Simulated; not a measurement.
All-electron atom: Ca4+ in [He] 2s2 2p5.5 3s2 3p4.5 (fractional occupations, a model configuration). Method: non-relativistic Kohn-Sham, r2SCAN, spin-unpolarised, spherical densities, point nucleus; meta-GGA in the generalised Kohn-Sham scheme; computed with a radial shooting solver on a logarithmic mesh with Libxc functionals.

Local quantities along the radius. ELF = 1/(1 + alpha^2) is the electron localisation function; alpha = (tau - tau_W)/tau_unif compares the Pauli kinetic energy density with that of the uniform gas.

```
   r/bohr * ELF (the largest magnitude, 1, reaches the edge; | marks zero)
 0.002842 |                                                      *
 0.003672 |                                                      *
 0.004781 |                                                      *
 0.006176 |                                                      *
 0.007978 |                                                      *
  0.01031 |                                                      *
  0.01331 |                                                      *
  0.01733 |                                                      *
  0.02239 |                                                      *
  0.02892 |                                                      *
  0.03736 |                                                      *
  0.04865 |                                                     *
  0.06284 |                                                  *
  0.08118 |                                     *
   0.1049 |                 *
   0.1355 |             *
   0.1764 |                         *
   0.2278 |                                        *
   0.2943 |                                              *
   0.3802 |                                          *
    0.495 |              *
   0.6395 |     *
    0.826 |                               *
    1.067 |                                               *
    1.378 |                                              *
    1.795 |                                  *
    2.318 |         *
    2.995 *
    3.869 *
```

On this mesh the ELF has minima near r = 0.14, 0.64 bohr, which separate the shells, and maxima near 0.29 (0.85), 1.2 (0.88).

Timing: the run behind this took 0.05 s of wall time on one thread (processor not recorded).
